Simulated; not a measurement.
Molecule: C$_{4}$H$_{9}$O (charge +1, singlet). It need not be the lowest isomer of its formula. 
Coordinates optimised at B3LYP-D3(BJ)/def2-TZVP:
SMILES: CC(C)C=[OH+]
```xyz
14

C     -0.9600    -1.1101    -0.6252
C      0.2396    -0.1738    -0.5906
C      1.5291    -0.8381     0.0292
C      0.0661     1.0439     0.1678
O     -0.9229     1.1949     0.9483
H     -1.2076    -1.4737     0.3719
H     -1.8386    -0.6192    -1.0428
H     -0.7219    -1.9695    -1.2490
H      0.5433     0.1489    -1.5969
H      1.7523    -1.7027    -0.5933
H      2.3917    -0.1732     0.0196
H      1.3318    -1.1729     1.0461
H      0.8105     1.8407     0.1175
H     -0.9268     2.0315     1.4530
```
Charge +1, spin multiplicity 1.

Basis-set convergence of Hartree-Fock and CCSD correlation energies (hartree) with the program. Correlated levels leave the core frozen unless marked. Spin-orbit coupling is left out. No relativistic terms.

```json
[
 {"basis": "cc-pVDZ", "functions": "115", "E(HF)": "-231.32650", "E(corr, CCSD)": "-0.79279"},
 {"basis": "cc-pVTZ", "functions": "276", "E(HF)": "-231.39485", "E(corr, CCSD)": "-0.95011"},
 {"basis": "cc-pVQZ", "functions": "545", "E(HF)": "-231.41058", "E(corr, CCSD)": "-0.99936"}
]
```

Extrapolating the two largest sets (X = 3 and 4) as X^-3: E(corr) = (64·(-0.99936) - 27·(-0.95011))/37 = -1.0353 Eh, an estimate of the basis-set limit. The largest set recovers 96.5 % of it, the smallest 76.6 %.
